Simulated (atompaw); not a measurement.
**Cutoff test, Br, PAW (atompaw)**

* Element: bromine (Br)
* Generator: atompaw 4.2.0.5
* Type: PAW
* Functional: PBE
* Relativity: scalar-relativistic
* Frozen core: [Ar] 3d10
* Valence charge: 7
* Reference configuration: 4s2 4p4 (charge +1)
* Partial waves: 4s (bound): rc 1.30 bohr; 4s channel at -0.7 Ry: rc 1.30 bohr; 4p (bound): rc 1.25 bohr; 4p channel at 0.75 Ry: rc 1.25 bohr; 4d channel at 0.05 Ry: rc 1.25 bohr; 4d channel at 1.15 Ry: rc 1.30 bohr
* Local potential: ultrasoft scheme with l = 3 at 0 Ry, radius 1.15 bohr
* Core correction: smooth core density matched at 1.30 bohr
* Augmentation charge: sinc compensation charge, radius 1.00 bohr; PAW radius 1.30 bohr; waves and projectors: custom rrkj gramschmidtortho

The pseudo-atom Hamiltonian at the reference potential is diagonalised in spherical Bessel functions j_l(qr) that vanish at 20 bohr, with q² up to the cutoff. All-electron valence levels (Ry): 4s -2.2340, 4p -1.2841.

How do the lowest levels (Ry) of each channel move with the cutoff, and are there ghosts?

```csv
cutoff (Ry),s #1,s #2,s #3,p #1,p #2,d #1,f #1,f #2,Σ f·Δε (mRy)
8,-2.2091,-0.4147,-0.1339,-1.2838,-0.2493,-0.2620,-0.0482,0.0498,51.5
15,-2.2289,-0.4149,-0.1339,-1.2917,-0.2513,-0.2655,-0.0483,0.0496,40.8
25,-2.2878,-2.2325,-0.4096,-1.2924,-0.2515,-0.2656,-0.0483,0.0496,36.1
45,-5.9987,-2.2338,-0.4100,-5.6455,-1.2838,-0.3433,-0.0483,0.0496,2.0
60,-6.5145,-2.2340,-0.4100,-6.6741,-1.2839,-1.5681,-0.0483,0.0496,1.0
90,-6.6266,-2.2341,-0.4100,-6.9196,-1.2841,-2.2110,-0.0483,0.0496,0.2
400,-6.6315,-2.2341,-0.4100,-6.9222,-1.2841,-2.6332,-0.0483,0.0496,0.0
```

Result: ghost states, extra bound levels that the all-electron valence spectrum of the same l lacks: p at -94.2 eV, s at -90.2 eV, d at -35.8 eV (a true bound ghost makes a file unfit for plane-wave use); 10 mRy is reached at 35 Ry and 1 mRy at 70 Ry.

Run time: the atompaw run behind this took 4 s of wall time on one thread (processor not recorded).
